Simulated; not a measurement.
Trial structure: CH3OSi (charge +1), drawn as [CH+]=[SiH]O.

```xyz
6

Si    -0.0260     0.3003    -0.1175
O     -1.3878    -0.7467     0.1399
C      1.4945    -0.2228     0.2418
H     -0.2302     1.6532    -0.6560
H     -2.3216    -0.4251    -0.0809
H      2.4712    -0.5589     0.4727
```
Charge +1, spin multiplicity 1.

Method: PBE/def2-TZVP, restricted.

After 8 energy evaluations the energy has fallen by 11.2 kcal/mol and the intended bonds are there. The end point (Cs): first-order saddle, 255i cm⁻¹. The lowest imaginary mode moves mainly H6, H5, H4. The symmetry of the start probably held the run here.
Pushed off the saddle, the structure relaxes by a further 0.86 kcal/mol and now the bonds are those of the previous point (now against before: C–Si 1.78 against 1.73 Å; sorted bond angles differing by up to 31°; C–Si–O–H torsions 150° against 180°). The end point (C1): minimum.

Final geometry:
Bonds (Å): Si1–O2 1.597, Si1–C3 1.777, Si1–H4 1.487, O2–H5 0.976, C3–H6 1.097; angles (°): O2–Si1–C3 117.4, O2–Si1–H4 126.5, C3–Si1–H4 113.1, Si1–O2–H5 125.2, Si1–C3–H6 142.1.

Another start of this set ends 68.5 kcal/mol lower at this level (bonds 3 C–H, 1 C–Si, 1 O–Si; C3v). Bonds are judged by distance (1.2 times the sum of covalent radii, 1.32 for bridging hydrogen, 1.5 where pieces are held stiffly; atoms across a flat four-ring of two O, N, S or halogen bridges, and doubly bridged s-block atoms, are not joined).
